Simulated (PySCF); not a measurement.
Several orderings of computed values.

Each SMILES stands for a single optimised conformer of the isolated species, non-relativistic unless stated; the electronic structure was computed with PySCF and density fitting.

The conformers computed, where there is a choice (atom-mapped SMILES and torsion angles):
- `[CH3:1][O:2][CH2:3][C:4]#[P:5]`: C1–O2–C3–C4 65°
- `[CH2:1]=[CH:2][c:3]1[cH:4][cH:5][s+:6][cH:7][c:8]1[F:9]`: C1–C2–C3–C4 0°
- `[CH2:1]=[C:2]([CH3:3])[CH2:4][F:5]`: C1–C2–C4–F5 0°
- `[CH3:1][S:2][c:3]1[o:4][cH:5][cH:6][p:7]1`: C1–S2–C3–O4 180°
- `[CH:1]#[C:2][C:3]1=[CH:4][O:5][C:6]([CH2:7][F:8])=[CH:9][O:10]1`: O5–C6–C7–F8 180°
- `[OH:1][CH2:2][C@H:3]1[CH2:4][CH:5]=[CH:6][O:7]1`: O1–C2–C3–C4 180°, H–O1–C2–C3 50°

**Question.** Rank by static isotropic polarisability, highest first (CAM-B3LYP/def2-SVPD at GFN2-xTB geometries).
A. `c1c[s+]cc(c1C=C)F`
B. `O1C(=COC(=C1)CF)C#C`
C. `COCC#P`
D. `C=C(C)CF`
E. `CSC1=PC=CO1`
F. `CP1(=O)C=C1`
G. `c1nnco1`
H. `N#Cc1pcpc(F)p1`

**Answer.** H (126.7 au), A (103.3 au), E (94.6 au), B (87.8 au), C (65.2 au), F (57.7 au), D (50.8 au), G (36.1 au).

**Question.** By how much do the two ends of that ranking differ?

**Answer.** By 90.6 au, between `N#Cc1pcpc(F)p1` and `c1nnco1`.

**Question.** Rank by electronic spatial extent ⟨r²⟩ about the centre of nuclear charge, highest first (CAM-B3LYP/def2-SVPD at GFN2-xTB geometries).
A. `N#CC1=PC=PC(F)=P1`
B. `O(CC#P)C`
C. `CSc1occp1`
D. `CP1(=O)C=C1`

**Answer.** A (1758 bohr²), C (1052 bohr²), B (646 bohr²), D (460 bohr²).

**Question.** Rank by lowest triplet excitation (Tamm–Dancoff), lowest first (TDA CAM-B3LYP/def2-SVPD at GFN2-xTB geometries).
A. `CP1(=O)C=C1`
B. `OC[C@H]1CC=CO1`
C. `O(CC#P)C`
D. `C#CC1=COC(CF)=CO1`
E. `c1nnco1`

**Answer.** D (2.76 eV), C (3.26 eV), B (4.08 eV), A (4.55 eV), E (4.73 eV).

**Question.** Give the two extremes of that set in kJ/mol.

**Answer.** `C#CC1=COC(CF)=CO1`: 266 kJ/mol; `c1nnco1`: 456 kJ/mol.

**Question.** Rank by smallest rotational constant, lowest first (GFN2-xTB).
A. `c1nnco1`
B. `CP1(=O)C=C1`
C. `N#Cc1pcpc(F)p1`
D. `C(F)C1OC=C(OC=1)C#C`
E. `CSc1occp1`
F. `COCC#P`
G. `OC[C@H]1CC=CO1`

**Answer.** C (0.563 GHz), D (0.614 GHz), E (1.069 GHz), G (1.650 GHz), F (1.785 GHz), B (3.083 GHz), A (5.277 GHz).

**Question.** Rank by HOMO energy, lowest first (CAM-B3LYP/def2-SVPD at GFN2-xTB geometries).
A. `C#CC1=COC(CF)=CO1`
B. `Fc1c[s+]ccc1C=C`
C. `CP1(=O)C=C1`
D. `COCC#P`
E. `n1ncoc1`
F. `OC[C@H]1CC=CO1`
G. `N#CC1=PC=PC(F)=P1`

**Answer.** B (-13.26 eV), E (-9.64 eV), G (-9.08 eV), D (-8.88 eV), C (-8.76 eV), F (-7.77 eV), A (-7.23 eV).

**Question.** Rank by HOMO–LUMO gap, highest first (CAM-B3LYP/def2-SVPD at GFN2-xTB geometries).
A. `C#CC1=COC(CF)=CO1`
B. `C=Cc1cc[s+]cc1F`
C. `P1(C)(C=C1)=O`
D. `COCC#P`
E. `CSc1occp1`
F. `C1=NN=CO1`
G. `N#Cc1pcpc(F)p1`

**Answer.** F (10.02 eV), C (9.06 eV), D (8.52 eV), E (7.35 eV), A (7.23 eV), G (6.40 eV), B (6.26 eV).

**Question.** Give the two extremes of that set in kcal/mol.

**Answer.** `C=Cc1cc[s+]cc1F`: 144 kcal/mol; `c1nnco1`: 231 kcal/mol.

Cost: 9 timed runs behind this (TDDFT CAM-B3LYP/def2-SVPD; inputs of 7 to 15 atoms) needed 5.8 s to 1.8 min of wall time each (median 36 s), on one thread of various AMD EPYC and Arm Neoverse processors (where recorded). Some hosts were shared with other jobs.
